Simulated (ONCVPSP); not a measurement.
**Pseudopotential generation for erbium (Er): ONCV, PBEsol, fully relativistic.**

erbium, optimised norm-conserving Vanderbilt (ONCV), made with ONCVPSP 4.0.1 (PBEsol, fully relativistic). Core [Xe] 4f11, reference 5d1 6s2. Waves: 6s: rc 3.40 bohr, ncon 5, nbas 9, qcut 1.9 1/bohr, 2 projectors, debl 1.9 Ha; p scattering state at 0.43 Ha: rc 2.55 bohr, ncon 4, nbas 8, qcut 2.7 1/bohr, 2 projectors, debl 2.6 Ha; 5d: rc 2.50 bohr, ncon 4, nbas 6, qcut 4.1 1/bohr, 2 projectors, debl 2.4 Ha. Local part: polynomial inside 2.45 bohr (lpopt 5, dvloc0 0 Ha). Core correction: none.

Open shells are filled in proportion to 2j + 1.

Task: Does the generator finish with these settings?

Result: No. ONCVPSP 4.0.1 stopped with "test_data: must have ncon+3 <= nbas <= ncon+5, l= 2": the input breaks a rule of the program on the basis size: nbas must lie between ncon + 3 and ncon + 5.

Run time: the ONCVPSP run behind this lasted 0.01 s of wall time on one thread (processor not recorded).
